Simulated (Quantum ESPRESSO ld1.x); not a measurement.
Q: Charge is removed step by step from the 6s1/2 level of Ra3+, starting from [Hg] 6p5. Level of theory: Dirac Kohn-Sham, BLYP, spin-unpolarised, spherical densities, point nucleus; open shells are shared between the two j in proportion to 2j + 1 (ld1.x of Quantum ESPRESSO 7.5). At the starting occupation the eigenvalue is -57.961 eV. Estimate the energy to remove one whole electron from this level, the eigenvalue at the end, and how far E(n) bends from a straight line.

A: Delta-SCF 64.267 eV; final eigenvalue -70.659 eV; the deviation from the straight line is -1.587 eV at 0.5 electron removed, the largest on the grid computed. Slater's transition state (half an electron removed) gives 64.246 eV. Integrating minus the eigenvalue over the occupation (Janak's theorem) gives 64.267 eV. The mean slope of the eigenvalue, de/dn, is 12.7 eV per electron.

Cost: 9 timed runs behind this needed 0.73 to 0.84 s of wall time each (median 0.78 s), on one thread (processor not recorded).
